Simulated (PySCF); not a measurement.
Isomers of [C6H11O]- (charge -1), one GFN2-xTB conformer each. Single-point energies are computed at PBE0/pcSseg-1 (PySCF, gas phase, no added dispersion term), electronic only.

Question: Rank them by PBE0/pcSseg-1 energy, lowest first (kJ/mol).
A. `[CH3:1][C@@H:2]([O-:3])[CH:4]1[CH2:5][CH2:6][CH2:7]1` (charge -1) with C1–C2–C4–C5 179°, C2–C4–C5–C6 131°, C4–C5–C6–C7 -15°, C5–C6–C7–C4 15°, C2–C4–C7–C6 -131°
B. `[CH3:1][CH2:2][CH2:3][C@@H:4]1[CH2:5][C@H:6]1[O-:7]` (charge -1) with C1–C2–C3–C4 -177°, C2–C3–C4–C5 159°

Answer: A (0.0), B (16.7).

As drawn, the lower has a four-membered ring, which the higher lacks; the higher has a three-membered ring, which the lower lacks. Neighbours under 21 kJ/mol apart (C[C@@H]([O-])C1CCC1 and CCC[C@@H]1C[C@H]1[O-]) can change places with a better method, another conformer or zero-point energy. GFN2-xTB itself gives, in the same order: 0.0, 1.0. Both levels put the same isomer lowest.

Of two timed runs behind this (PBE0/pcSseg-1 NMR shielding; inputs of 18 atoms), the shorter needed 12 s of wall time and the longer 26 s, on one thread of AMD EPYC 7B13 or AMD EPYC 9R45. The hosts were shared with other jobs.
